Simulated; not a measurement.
CH2Cl3Nb⁻, that is Nb(CH2)Cl3 with one electron more. Total charge -1; doublet. Geometry PBE-D4/def2-SVP, that of the neutral singlet; atoms count from 1.

Cartesian coordinates in Å:
```
Nb -0.554 0.010 -0.454
C 0.947 -0.182 0.698
H 1.974 0.099 0.389
H 0.848 -0.517 1.751
Cl -2.149 -1.448 0.294
Cl 0.237 -0.127 -2.595
Cl -1.301 2.166 -0.082
```

In the def2 sets Nb takes a core potential; there is no spin–orbit coupling.

Question: Estimate the Mulliken populations from the PBE0/def2-TZVPD orbitals of the program.

Answer: 
| atom | charge (e) | spin (α − β) | d electrons |
| --- | --- | --- | --- |
| Nb1 | 1.03 | 1.05 | 3.22 |
| C2 | -0.43 | -0.17 | – |
| H3 | 0.12 | 0.03 | – |
| H4 | 0.12 | 0.03 | – |
| Cl5 | -0.62 | 0.02 | – |
| Cl6 | -0.62 | 0.02 | – |
| Cl7 | -0.60 | 0.02 | – |
Mulliken values and Mayer orders depend strongly on the basis. With diffuse functions, as here, like atoms can get unlike values, and bond orders can come out too low or too high.

Question: Where does the spin sit?

Answer: Summed by element: Nb 1.05, C -0.17, H 0.07, Cl 0.06, of 1 unpaired in all. Largest on single atoms: Nb1 1.05, C2 -0.17, H3 0.03.

Question: And the Mayer bond orders between bonded heavy atoms (over 0.3)?

Answer: Nb1–C2 1.75 (1.90 Å); Nb1–Cl5 0.81 (2.29 Å); Nb1–Cl6 0.81 (2.29 Å); Nb1–Cl7 0.84 (2.31 Å).
